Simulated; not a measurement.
A set of 12 reactions (isomerisation), with CCSD(T)/CBS values in kJ/mol:

| reaction | ΔE |
| --- | --- |
| `C[SiH]1C[SiH2]C1` → `[SiH3]C[SiH]1CC1` | 140.9 |
| `CC(C)I` → `CCCI` | 7.3 |
| `C=[C]1O[CH2][AlH]1` → `C#C[O][AlH][CH3]` | -132.0 |
| `CC[NH][GeH3]` → `[CH3][GeH2][CH2]N` | -1.5 |
| `CC(C)C(C)O` → `COC(C)(C)C` | 38.7 |
| `NC=C=O` → `N=C=CO` | 56.1 |
| `[OH][GeH2][NH]CF` → `N[CH](O)[GeH2][F]` | 28.1 |
| `[CH3][GeH2][CH]=N` → `C/N=[CH]\[GeH3]` | 52.3 |
| `CCCC(C)=O` → `CC(=O)C(C)C` | -2.9 |
| `CCO[SiH2]C` → `CO[SiH](C)C` | -36.0 |
| `O[SiH2]CC[SiH3]` → `C[SiH](C)O[SiH3]` | -176.5 |
| `C=C[SiH2]C=N` → `NC1=C[SiH2]C1` | -59.3 |

Calculated with an electronic-structure code (gas phase, PBE0-D4/def2-TZVP geometries, no zero-point term in ΔE). CCSD(T)/CBS adds triple-zeta CCSD(T) − MP2 to the extrapolated MP2 energy (def2 sets, frozen cores). Functionals use def2-TZVPP. B3LYP here is the variant with VWN-RPA as its local correlation; programs differ in this. def2 core potentials past Kr. For Ge, I outer-core shells are correlated without core-valence functions, which leaves a few kJ/mol of doubt a bond. Scalar relativity is left out up to krypton. One conformer a species, not always the lowest. Close contacts that the SMILES don't draw, and that count in the energies: Al···O 2.41 Å in `C=[C]1O[CH2][AlH]1`.

Give the mean, mean absolute and largest difference (level minus CCSD(T)/CBS, kJ/mol) for: r2SCAN-D4, PBE0-D4, B3LYP-D4, ωB97X-V, ωB97M-V, PBE, HF/def2-TZVPP, MP2/def2-TZVPP, SCS-MP2/def2-TZVPP, CCSD(T)/def2-TZVPP, HF/def2-QZVPP, MP2/def2-QZVPP, HF/CBS(def2), CCSD/CBS(def2). (Best estimate.)

The program gave:
```json
{"level": "r2SCAN-D4", "mean": "-1.6", "mean absolute": "4.5", "largest": "-18.6"}
{"level": "PBE0-D4", "mean": "-0.5", "mean absolute": "6.7", "largest": "-29.1"}
{"level": "B3LYP-D4", "mean": "-0.7", "mean absolute": "3.2", "largest": "-7.5"}
{"level": "ωB97X-V", "mean": "0.5", "mean absolute": "4.8", "largest": "13.7"}
{"level": "ωB97M-V", "mean": "-0.3", "mean absolute": "2.6", "largest": "-9.6"}
{"level": "PBE", "mean": "-0.2", "mean absolute": "7.6", "largest": "26.4"}
{"level": "HF/def2-TZVPP", "mean": "-0.4", "mean absolute": "11.5", "largest": "-30.5"}
{"level": "MP2/def2-TZVPP", "mean": "-0.9", "mean absolute": "4.4", "largest": "-16.8"}
{"level": "SCS-MP2/def2-TZVPP", "mean": "0.2", "mean absolute": "3.6", "largest": "-10.8"}
{"level": "CCSD(T)/def2-TZVPP", "mean": "0.7", "mean absolute": "1.7", "largest": "4.7"}
{"level": "HF/def2-QZVPP", "mean": "-0.8", "mean absolute": "11.8", "largest": "-31.3"}
{"level": "MP2/def2-QZVPP", "mean": "-1.4", "mean absolute": "4.9", "largest": "-19.5"}
{"level": "HF/CBS(def2)", "mean": "-0.8", "mean absolute": "11.9", "largest": "-31.4"}
{"level": "CCSD/CBS(def2)", "mean": "-0.5", "mean absolute": "1.4", "largest": "-6.0"}
```

The largest T1 diagnostic in the set is 0.015, for `NC=C=O` (customary mark 0.02).

CCSD(T)/CBS is a level of theory with its own doubt, and the functionals carry their triple-zeta basis error, so these figures describe this set and don't rank the functionals.

Wall times of runs on species here (7 to 18 atoms): PBE0-D4/def2-TZVPP single point (24 runs), 1.4 to 7 s each on 2 to 4 threads, plus one NVIDIA H100 GPU for 7 of the runs; B3LYP-D4/def2-TZVPP single point (24 runs), 1.9 to 10 s each on 2 to 4 threads, plus one NVIDIA H100 GPU for 7 of the runs; B97M-V/def2-TZVPP single point (12 runs), 3.1 to 15 s each on 2 to 4 threads, plus one NVIDIA H100 GPU for 3 of the runs; wB97M-V/def2-TZVPP single point (24 runs), 4.5 to 22 s each on 2 to 4 threads, plus one NVIDIA H100 GPU for 7 of the runs; PBE0-D4/def2-TZVP relaxation (24 runs), 8.6 to 60 s each on 2 to 4 threads, plus one NVIDIA H100 GPU for 8 of the runs; CCSD(T)/def2-TZVPP single point (24 runs), 6 s to 22 min each on 2 to 4 threads, plus one NVIDIA H100 GPU for 8 of the runs. They ran on various AMD EPYC and Arm Neoverse processors (where recorded). Some hosts and some GPUs were shared with other jobs. The program was a development build.
